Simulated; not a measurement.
An input meant for TiH4 (charge 0, singlet; scaled by 0.92; with a point charge).

```yaml
crystal:
  periodic: [false, false, false]
  atoms:
    - {symbol: Ti, position_ang: [0.000000, 0.000006, 0.000008]}
    - {symbol: H, position_ang: [0.009418, -0.015730, 1.558880]}
    - {symbol: H, position_ang: [1.466645, 0.009670, -0.528471]}
    - {symbol: H, position_ang: [-0.741794, 1.275857, -0.502354]}
    - {symbol: H, position_ang: [-0.734270, -1.269813, -0.528054]}
basis:
  gaussian: {orbitals: def2-mTZVP, point_charges: [{charge: -1.00, position_ang: [5.693, -0.580, 0.885]}]}
hamiltonian: {xc: {name: HF}}
correlation: {active_space: {window: {electrons: 40, orbitals: 30}}}
scf: {lower_state_search: light}
output: {forces: true}
```

```sh
$ dft run in.yaml --threads 4 --pin off --events-out ev --progress --plain --max-ram 3916MiB
```

It prints (some lines left out):

```
Functional definition: HF
487 factors; integrals over basis functions are off by at most 3.4e-4 eV
mean field evaluation 1: about -23142.1273 eV, gradient 3.1e1 eV
mean field evaluation 2: about -23142.1288 eV, gradient 3.1e1 eV
mean field evaluation 4: about -23144.9315 eV, gradient 3.1e0 eV
mean field evaluation 8: about -23144.9617 eV, gradient 1.5e-4 eV
mean field -23144.96165329 eV, -850.5616525400 hartree, gradient 1.4e-6 eV, S^2 0.000000; 0 other end points of the search recorded, 0 dependent functions left out
reference -23144.96165329 eV, -850.5616525400 hartree; 13, 13 occupied and 32, 32 virtual orbitals, 487 factors
Error: 40 electrons in 30 orbitals form no window around the highest filled level of the reference
```

Problem. Something in this input is off. What?

Solution. The active space doesn't fit the electrons. The run stopped with an error.

The run behind this (5 atoms in its input) lasted 0.15 s of wall time on 4 threads of Arm Neoverse V1. The host was shared with other jobs. The program was a development build.
